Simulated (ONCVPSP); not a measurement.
# Pseudopotential generation for Mn (Z = 25): ONCV, PBE, scalar-relativistic.

```json
{"Element": "Mn (Z = 25)", "Generator": "ONCVPSP 4.0.1", "Type": "optimised norm-conserving Vanderbilt (ONCV)", "Functional": "PBE", "Relativity": "scalar-relativistic", "Frozen core": "[Ne]", "Valence charge": "15", "Reference configuration": "3s2 3p6 3d5 4s1.5 (charge +0.5)", "Partial waves": "3s+4s: rc 1.10 bohr, ncon 4, nbas 7, qcut 14 1/bohr, 3 projectors, debl 3.2 Ha; 3p: rc 1.25 bohr, ncon 4, nbas 7, qcut 9.9 1/bohr, 1 projector; 3d: rc 1.00 bohr, ncon 4, nbas 8, qcut 9.9 1/bohr, local", "Local potential": "the d channel", "Core correction": "Teter function, parameters optimised by the program"}
```

All-electron outer shells of the reference configuration (PBE, scalar-relativistic, ld1.x):

```csv
shell,level (eV),outermost node (bohr),outermost maximum (bohr)
2p,-634.06,–,0.19
3s,-89.80,0.34,0.74
3p,-58.52,0.31,0.75
3d,-10.66,–,0.76
4s,-8.38,1.05,2.44
```

Calculated quality:

```json
{
  "Cutoffs needed": "211 Ha and 248 Ha (the cutoffs (Ha) at which the residual kinetic energy of the hardest occupied pseudo-wave falls to 1 and 0.1 mHa per electron)",
  "Ghost test": "no bound ghost flagged; no localised positive-energy state flagged",
  "Largest excitation error": "-4.6 meV (all-electron minus pseudo) for 3s2 3p6 3d6 4s1, out of 4 test configurations",
  "rms error of d²Exc/dni dnj": "1.66 mHa without and 0.96 mHa with the model core"
}
```

Generation and tests took about 4.3 s on one core of a shared server CPU.
